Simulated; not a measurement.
Values are calculated unless marked as measured or tabulated.
Cu XXII, 8 electrons, occupied as [He] 2s2 2p4. Level of theory: scalar-relativistic Kohn-Sham, BLYP, spin-polarised, spherical densities, point nucleus; open shells are filled with parallel spins first (a radial shooting solver on a logarithmic mesh with Libxc functionals).

Normalised radial functions P(r) = r R(r), r in bohr:

r	1s down	2s up	2s down
0.002541	0.7743	0.2517	0.2504
0.002797	0.8442	0.2744	0.2729
0.003104	0.9262	0.3009	0.2993
0.003417	1.0082	0.3274	0.3257
0.003761	1.0963	0.3559	0.3540
0.00414	1.1910	0.3865	0.3844
0.004557	1.2924	0.4192	0.4169
0.005016	1.4008	0.4540	0.4516
0.005521	1.5162	0.4910	0.4884
0.006078	1.6387	0.5302	0.5274
0.00669	1.7682	0.5715	0.5684
0.007364	1.9046	0.6148	0.6115
0.008171	2.0596	0.6637	0.6601
0.008995	2.2089	0.7104	0.7066
0.009901	2.3634	0.7583	0.7542
0.0109	2.5220	0.8069	0.8025
0.012	2.6835	0.8556	0.8510
0.01321	2.8462	0.9037	0.8988
0.01454	3.0083	0.9502	0.9450
0.016	3.1673	0.9941	0.9887
0.01761	3.3207	1.0341	1.0285
0.01939	3.4653	1.0688	1.0629
0.02134	3.5978	1.0962	1.0901
0.02368	3.7233	1.1157	1.1095
0.02607	3.8182	1.1219	1.1156
0.02869	3.8888	1.1143	1.1080
0.03158	3.9310	1.0906	1.0843
0.03477	3.9409	1.0480	1.0419
0.03827	3.9151	0.9843	0.9783
0.04212	3.8508	0.8969	0.8913
0.04637	3.7463	0.7838	0.7787
0.05104	3.6010	0.6436	0.6391
0.05618	3.4158	0.4753	0.4716
0.06234	3.1733	0.2617	0.2590
0.06862	2.9156	0.0371	0.0354
0.07554	2.6319	-0.2109	-0.2112
0.08315	2.3302	-0.4775	-0.4765
0.09153	2.0196	-0.7564	-0.7539
0.1007	1.7100	-1.0393	-1.0354
0.1109	1.4113	-1.3165	-1.3112
0.1221	1.1324	-1.5768	-1.5703
0.1344	0.8811	-1.8082	-1.8010
0.1479	0.6626	-1.9989	-1.9916
0.1628	0.4801	-2.1381	-2.1311
0.1807	0.3233	-2.2207	-2.2148
0.1989	0.2142	-2.2282	-2.2239
0.2189	0.1350	-2.1686	-2.1663
0.241	0.0805	-2.0455	-2.0455
0.2652	0.0452	-1.8674	-1.8697
0.292	0.0238	-1.6470	-1.6515
0.3214	0.0116	-1.4002	-1.4065
0.3538	0.0053	-1.1445	-1.1518
0.3894	0.0022	-0.8965	-0.9042
0.4286	0.0008	-0.6707	-0.6781
0.4756	0.0003	-0.4629	-0.4694
0.5236	0.0001	-0.3106	-0.3159
0.5763	0.0000	-0.1965	-0.2005
0.6344	0.0000	-0.1166	-0.1195
0.6983	0.0000	-0.0646	-0.0665
0.7686	0.0000	-0.0332	-0.0343

1s down: eigenvalue -9914.9 eV, 0 radial nodes, <r> = 0.0520 bohr, 90 % of the charge inside 0.0928 bohr. 2s up: eigenvalue -2000.4 eV, 1 radial node at r = 0.0697 bohr, <r> = 0.225 bohr, 90 % of the charge inside 0.346 bohr. 2s down: eigenvalue -1982.3 eV, 1 radial node at r = 0.0696 bohr, <r> = 0.226 bohr, 90 % of the charge inside 0.347 bohr.

Time and hardware: the calculation behind this took 0.05 s of wall time on one thread (processor not recorded).
